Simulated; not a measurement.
One composition, many first guesses: [ZrH3]+. Multiplicity 1 throughout.

The numbers are results of Hartree-Fock/def2-TZVP with def2 ECPs, restricted as run, not measurements.

|  | start | first stationary point | final structure | point group | ΔE (kcal/mol) |
|---|---|---|---|---|---|
| A | T-shaped | first-order saddle (D3h; trigonal planar; against the end: sorted bond angles differing by up to 12°) | same bonds, pyramidal, angles summing to 323° | C3v | 0.0 |
| B | pyramidal, angles summing to 284° | minimum | same bonds, pyramidal, angles summing to 323° | C3v | 0.0 |
| C | trigonal planar | first-order saddle (D3h; trigonal planar; against the end: sorted bond angles differing by up to 12°) | same bonds, pyramidal, angles summing to 323° | C3v | 0.0 |

A symmetric start tends to keep its symmetry and may stop on a saddle point; such points were followed down their imaginary modes. ΔE is the electronic energy of the final structure above the lowest one found. Bonds are judged by distance (1.2 times the sum of covalent radii, 1.32 for bridging hydrogen, 1.5 where pieces are held stiffly; atoms across a flat four-ring of two O, N, S or halogen bridges, and doubly bridged s-block atoms, are not joined). These are local relaxations, not a global search.
